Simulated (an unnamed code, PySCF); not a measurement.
GdCl3(py) in two programs

GdCl3(py) (singlet in the valence; each metal's 4f electrons, 7 of them, lie in its core potential, out of spins and levels), relaxed with PySCF 2.14.0, RKS TPSS, Gd lcecp-1-SVP with ECP53, Cl def2-SVP, N def2-SVP, C def2-SVP, H def2-SVP; non-relativistic Hamiltonian with scalar-relativistic core potentials where named; density fitting; no spin-orbit coupling:

```xyz
15

Gd    0.4007   -0.4036    0.4036
Cl    1.5738    1.4592    1.6626
Cl   -1.4537   -1.6178    1.6178
Cl    1.5738   -1.6626   -1.4592
N    -0.9886    1.0448   -1.0448
C    -1.3965    2.2601   -0.6097
C    -1.3965    0.6097   -2.2601
C    -2.2333    3.0797   -1.3713
C    -2.2333    1.3713   -3.0797
C    -2.6594    2.6277   -2.6277
H    -1.0251    2.5734    0.3732
H    -1.0251   -0.3732   -2.5734
H    -2.5379    4.0551   -0.9817
H    -2.5379    0.9817   -4.0551
H    -3.3144    3.2482   -3.2482
```

There the HOMO–LUMO gap is 3.58 eV. The 4f levels lie in the core potential and are missing.

The same geometry by the unnamed code (PBE, PAW with the 4f shell of lanthanides and the 5f shell of actinides in the valence, a periodic box with 9 Å of vacuum; gaps over both spins; site moments in spheres, but by Gaussian weights under spin-orbit coupling, so that the two can't be compared; unpaired electrons at the start: 7, along z under spin-orbit coupling; the open shells may stand above their lowest state):

```tsv
spin-orbit coupling	U on f (eV)	gap (eV)	spin moment on Gd1 (μB)	orbital moment of its f shell (μB)	largest force component (eV/Å)
without	0	2.73	6.86	–	0.23
without	5	3.45	6.92	–	0.21
```

Question: What does the run with spin-orbit coupling and with U = 5 eV give?

Answer: gap (eV): 3.44, spin moment on Gd1 (μB): 6.67, orbital moment of its f shell (μB): 0.03, largest force component (eV/Å): 0.21. It took 3.8 min on 4 threads of Arm Neoverse V2, with other jobs on the host, peak memory 6.2 GiB.

Semilocal functionals tend to give orbital moments well under those of Hund's rules.

Without U the plane-wave gap ends on 4f levels, which the Gaussian run lacks; U moves filled and empty 4f levels apart, though the lowest empty ones can remain 4f.

The spin-orbit runs use fully relativistic datasets of their own, so changes of a few hundredths of an eV needn't come from the coupling.

No frequency check is given that shows the relaxed geometry to be a minimum. An lcecp potential fixes the number of 4f electrons, so in runs with it no electron can move into or out of that shell.
